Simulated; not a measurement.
All-electron atom: Zn in [Ar] 3d10 4s2.

Method: scalar-relativistic Kohn-Sham, r2SCAN, spin-unpolarised, spherical densities, finite nucleus; meta-GGA in the generalised Kohn-Sham scheme; Fermi nuclear charge, rms radius 3.9283 fm; computed with a radial shooting solver on a logarithmic mesh with Libxc functionals.

Energy parts (hartree):
| part | energy |
|---|---|
| total | -1796.29857 |
| kinetic | 1824.93383 |
| electron-nucleus | -4328.76494 |
| Hartree | 779.32600 |
| exchange-correlation | -71.79346 |

Orbitals (lengths in bohr, moments of r in powers of bohr; r(max) is where P^2 peaks):
orbital  occ.  eigenvalue (hartree)   r(max)       <r^4>
1s          2             -351.1139  0.03291  0.00002991
2s          2             -42.96983   0.1891    0.006306
2p          6             -37.17774   0.1522    0.004693
3s          2              -4.90686   0.5875      0.4665
3p          6              -3.16282   0.5925      0.6406
3d         10              -0.38444   0.5692       3.979
4s          2              -0.22858    2.106       119.9

The highest occupied level is 4s at -6.220 eV. The electron density at the nucleus is 2.532e+04 e/bohr^3 (large components only). For comparison, the ionisation energy in NIST's Atomic Spectra Database is 9.394 eV (measured). In exact Kohn-Sham theory the highest level is minus the ionisation energy, but local and semilocal functionals leave it too shallow, through self-interaction and a potential that decays too fast; potentials with the right tail come closer. Summed over all electrons, <r^2> = 32.73 bohr^2, which gives a Langevin (diamagnetic) susceptibility term of -25.9 x 10^-6 cm^3/mol.

The calculation behind this needed 0.09 s of wall time on one thread (processor not recorded).
